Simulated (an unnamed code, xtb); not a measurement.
## Ranking isomers of C3H9ClOSi2

6 gas-phase structures of C3H9ClOSi2, from a drawn sample of its isomers (lower ones may exist). Each was relaxed with GFN2-xTB; where two conformers were screened, the lower at r2SCAN-D4/def2-SVP//GFN2-xTB is listed:

A. `C[Si@@H]1O[SiH2]C[C@H]1Cl`, a singlet
B. `C[C@@H]1[SiH2]O[SiH2][C@@H]1Cl`, a singlet
C. `Cl[SiH2]O[SiH2]C1CC1`, a singlet
D. `C=C(C)[Si@H](Cl)O[SiH3]`, a singlet
E. `C[C@@H]1O[SiH2]C[Si@@H]1Cl`, a singlet
F. `ClC[C@H]1C[SiH2]O[SiH2]1`, a singlet

**Question.** Estimate their order in r2SCAN-D4/def2-SVP//GFN2-xTB energy at these geometries, lowest first.

**Answer.** Calculated order at r2SCAN-D4/def2-SVP//GFN2-xTB: D (0.0), C (3.0), A (6.7), E (7.4), F (17.1), B (19.0) kcal/mol. Less than 1 kcal/mol parts A and E, so the order within that pair means little.

Energies above the lowest of each column, in kcal/mol; the last columns are at r2SCAN-D4/def2-SVP geometries (a dash: not run or not comparable):

```csv
structure,GFN2-xTB,HF/STO-3G,r2SCAN-D4/def2-SVP//GFN2-xTB,r2SCAN-D4/def2-SVP,CCSD(T)/def2-SVP + ΔMP2/def2-TZVPP
D,4.8,36.0,0.0,0.0,0.0
C,0.0,33.8,3.0,4.6,7.9
A,27.0,12.2,6.7,8.2,9.9
E,29.3,0.0,7.4,8.6,15.3
F,21.5,26.0,17.1,18.5,–
B,21.4,28.5,19.0,19.6,–
```

CCSD(T)/def2-SVP + ΔMP2/def2-TZVPP puts D lowest of those it was run on; GFN2-xTB picks C, HF/STO-3G picks E. Flexible structures stand in one conformer each, not always the lowest. C keeps a small imaginary mode. Frequencies (GFN2-xTB) were run for A, C, D, E alone. The ΔMP2 step shifts differences by up to 4.0 kcal/mol, which makes them less sure. ΔMP2 is the change of the MP2 energy from the smaller to the larger basis.

Over these structures GFN2-xTB departs from r2SCAN-D4/def2-SVP//GFN2-xTB by 8.4 kcal/mol on average once a common shift is removed. The r2SCAN-D4/def2-SVP//GFN2-xTB energy: about 4.2 s on a shared host (unnamed code, xtb 6.7.1).

Hardware used for the timed runs behind this: 4 threads of Arm Neoverse N1. The machines were shared, and the unnamed code was a development build.
